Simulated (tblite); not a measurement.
C5H7PS.
SMILES with atom numbers: `[CH3:1][CH2:2][c:3]1[cH:4][p:5][cH:6][s:7]1` (hydrogens: H8, H9, H10 on C1; H11, H12 on C2; H13 on C4; H14 on C6)

Computed with GFN2-xTB (tblite), gas phase: L-BFGS steps from a force-field or distance-geometry start until the largest atomic force falls under 0.01 eV/Å.

Step 1: E = -543.4192 eV
```
atom  x, y, z in Å  |  force x, y, z in eV/Å
C1     -1.9722   -0.5565    0.3064    0.187   0.103   0.095
C2     -1.1358    0.2466   -0.7143    0.276   0.434   0.494
C3      0.2856    0.3198   -0.2035    0.163  -0.710  -0.947
C4      0.9333    1.2179    0.5791   -0.001  -0.052   0.109
P5      2.6342    0.8106    0.8428    1.482  -1.296  -0.398
C6      2.8223   -0.7300   -0.1272   -0.737   2.681   1.568
S7      1.2397   -1.0175   -0.8014    0.679  -0.797  -0.339
H8     -2.7003    0.0918    0.8039    0.054  -0.270  -0.200
H9     -1.2673   -0.9002    1.0768   -0.493  -0.227  -0.153
H10    -2.4776   -1.4104   -0.1630    0.199   0.353   0.284
H11    -1.1892   -0.1940   -1.7199    0.169   0.112   0.387
H12    -1.4658    1.2853   -0.7637   -0.311  -0.040  -0.148
H13     0.4705    2.1194    1.0558    0.503  -1.039  -0.610
H14     3.8219   -1.2833   -0.1938   -2.171   0.747  -0.141
```

Step 2: E = -543.7992 eV
```
atom  x, y, z in Å  |  force x, y, z in eV/Å
C1     -1.9703   -0.5569    0.3129    0.242   0.345  -0.314
C2     -1.1292    0.2590   -0.7074    0.080  -0.169   0.332
C3      0.2866    0.3230   -0.2120    0.464  -1.067  -0.977
C4      0.9325    1.2060    0.5740    0.565  -0.260   0.081
P5      2.6652    0.7822    0.8334    0.652   0.303   0.425
C6      2.7986   -0.6681   -0.0930    0.122   0.566   0.421
S7      1.2644   -1.0458   -0.8130   -0.016  -0.072  -0.083
H8     -2.6981    0.0853    0.7986   -0.112  -0.080  -0.039
H9     -1.2790   -0.9043    1.0720   -0.165  -0.321   0.172
H10    -2.4728   -1.4022   -0.1566    0.100   0.161   0.118
H11    -1.1862   -0.1917   -1.7116    0.161   0.151   0.420
H12    -1.4712    1.2821   -0.7667   -0.356   0.275  -0.099
H13     0.4788    2.1011    1.0448    0.403  -0.817  -0.479
H14     3.7801   -1.2703   -0.1974   -2.140   0.985   0.024
```

Step 3: E = -544.0166 eV
```
atom  x, y, z in Å  |  force x, y, z in eV/Å
C1     -1.9652   -0.5509    0.3118    0.191   0.246  -0.208
C2     -1.1238    0.2634   -0.6989    0.005  -0.070   0.129
C3      0.2960    0.3124   -0.2308    0.725  -0.863  -0.575
C4      0.9445    1.1870    0.5685    0.651  -0.493  -0.128
P5      2.6949    0.7746    0.8380   -0.034   1.731   1.175
C6      2.7845   -0.6220   -0.0663    0.027  -1.114  -0.726
S7      1.2827   -1.0686   -0.8236   -0.211   0.412   0.148
H8     -2.6988    0.0797    0.7945   -0.169   0.057   0.037
H9     -1.2894   -0.9131    1.0725   -0.024  -0.284   0.264
H10    -2.4679   -1.3939   -0.1506    0.031   0.035  -0.041
H11    -1.1815   -0.1872   -1.6979    0.102   0.082   0.242
H12    -1.4811    1.2852   -0.7701   -0.200   0.168  -0.020
H13     0.4906    2.0762    1.0297    0.295  -0.625  -0.369
H14     3.7138   -1.2434   -0.1989   -1.388   0.718   0.073
```

Step 4: E = -544.1971 eV
```
atom  x, y, z in Å  |  force x, y, z in eV/Å
C1     -1.9585   -0.5435    0.3094    0.060   0.066   0.050
C2     -1.1190    0.2683   -0.6905    0.150   0.012  -0.038
C3      0.3153    0.2926   -0.2529    0.596  -0.427  -0.144
C4      0.9631    1.1632    0.5610    0.646  -0.486  -0.205
P5      2.7178    0.7974    0.8611   -0.532   1.138   0.631
C6      2.7702   -0.6033   -0.0579   -0.722  -0.312  -0.417
S7      1.2958   -1.0809   -0.8296   -0.243   0.574   0.211
H8     -2.7018    0.0761    0.7917   -0.133   0.117   0.056
H9     -1.2985   -0.9243    1.0766    0.026  -0.183   0.243
H10    -2.4635   -1.3865   -0.1465    0.005  -0.016  -0.157
H11    -1.1763   -0.1826   -1.6840    0.026   0.012   0.047
H12    -1.4914    1.2890   -0.7730   -0.001   0.054   0.065
H13     0.5045    2.0463    1.0119    0.146  -0.445  -0.283
H14     3.6416   -1.2123   -0.1993   -0.025  -0.104  -0.059
```

Problem. Estimate the geometry and energy of step 5. (The exact step hangs on the optimiser's Hessian estimate; all steps are aligned on step 4, rigid shifts and turns removed.)

Solution. E = -544.2744 eV, largest force 0.657 eV/Å
```
atom  x, y, z in Å  |  force x, y, z in eV/Å
C1     -1.9541   -0.5387    0.3099   -0.005  -0.060   0.175
C2     -1.1128    0.2717   -0.6864    0.251   0.043  -0.017
C3      0.3353    0.2751   -0.2673    0.118  -0.036   0.050
C4      0.9843    1.1422    0.5536    0.327  -0.129  -0.097
P5      2.7217    0.8232    0.8806   -0.541   0.356   0.108
C6      2.7464   -0.5894   -0.0555   -0.416   0.194   0.016
S7      1.2995   -1.0787   -0.8298   -0.267   0.335   0.031
H8     -2.7054    0.0759    0.7908   -0.052   0.107   0.036
H9     -1.3036   -0.9334    1.0826    0.003  -0.084   0.169
H10    -2.4607   -1.3825   -0.1469    0.027   0.019  -0.174
H11    -1.1731   -0.1800   -1.6756   -0.013  -0.030  -0.077
H12    -1.4969    1.2916   -0.7734    0.156  -0.035   0.114
H13     0.5148    2.0217    0.9968    0.067  -0.378  -0.258
H14     3.6039   -1.1993   -0.2014    0.344  -0.302  -0.076
```

The energy changes by -0.0773 eV. The first-order estimate −F·Δx gives -0.1205 eV and the mean of the old and new forces, exact on a quadratic surface, -0.0768 eV. The step makes an angle of 48° with the force vector and moves no atom by more than 0.040 Å.
